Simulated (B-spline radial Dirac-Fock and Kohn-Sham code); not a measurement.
Electron momentum distribution of Cm⁴⁵⁺: Compton profiles

System: curium as Cm⁴⁵⁺, configuration 1s2 2s2 2p6 3s2 3p6 3d10 4s2 4p6 4d10 4f5.

These are calculated numbers from an atomic code on a B-spline grid; the model is the impulse approximation on relativistic Hartree-Fock (Dirac-Fock) wave functions, averaged over the configuration. pz is in atomic units of momentum; subshell profiles are per electron, for a selection of subshells; open shells are spread over both j values by their weights.

| pz | J total | J 3p1/2 | J 3d3/2 | J 4f5/2 | J 4f7/2 |
| --- | --- | --- | --- | --- | --- |
| 0 | 1.990 | 0.0316 | 0.0228 | 0.0380 | 0.0384 |
| 0.6 | 1.986 | 0.0316 | 0.0228 | 0.0380 | 0.0384 |
| 0.8 | 1.982 | 0.0316 | 0.0228 | 0.0380 | 0.0384 |
| 1 | 1.977 | 0.0316 | 0.0228 | 0.0380 | 0.0384 |
| 1.2 | 1.971 | 0.0316 | 0.0228 | 0.0380 | 0.0384 |
| 1.4 | 1.965 | 0.0316 | 0.0228 | 0.0380 | 0.0384 |
| 1.6 | 1.957 | 0.0316 | 0.0228 | 0.0380 | 0.0384 |
| 1.8 | 1.947 | 0.0316 | 0.0228 | 0.0380 | 0.0384 |
| 2 | 1.937 | 0.0316 | 0.0228 | 0.0380 | 0.0384 |
| 2.5 | 1.906 | 0.0315 | 0.0228 | 0.0380 | 0.0384 |
| 3 | 1.868 | 0.0315 | 0.0228 | 0.0380 | 0.0384 |
| 4 | 1.768 | 0.0312 | 0.0228 | 0.0379 | 0.0383 |
| 5 | 1.640 | 0.0308 | 0.0228 | 0.0376 | 0.0380 |
| 7 | 1.332 | 0.0290 | 0.0226 | 0.0355 | 0.0358 |
| 10 | 0.9014 | 0.0240 | 0.0216 | 0.0272 | 0.0271 |
| 15 | 0.5025 | 0.0130 | 0.0175 | 0.0111 | 0.0108 |
| 20 | 0.3110 | 0.00521 | 0.0117 | 0.00352 | 0.00335 |
| 30 | 0.1334 | 0.00123 | 0.00376 | 0.000330 | 0.000300 |
| 40 | 0.06525 | 0.00113 | 0.00106 | 3.90e-05 | 3.38e-05 |
| 60 | 0.02165 | 0.000590 | 9.99e-05 | 1.19e-06 | < 1e-6 |
| 100 | 0.005265 | 9.22e-05 | 2.79e-06 | < 1e-6 | < 1e-6 |

J(0) = 1.990. The 4d5/2 subshell gives the largest part, 15 %.

Mean momentum ⟨p⟩ by subshell (a.u.): 1s1/2 121, 2s1/2 43.0, 2p1/2 55.6, 2p3/2 43.5, 3s1/2 21.3, 3p1/2 25.3, 3p3/2 21.7, 3d3/2 26.0, 3d5/2 25.0, 4s1/2 12.1, 4p1/2 13.6, 4p3/2 12.3, 4d3/2 13.9, 4d5/2 13.5, 4f5/2 15.1, 4f7/2 14.9.
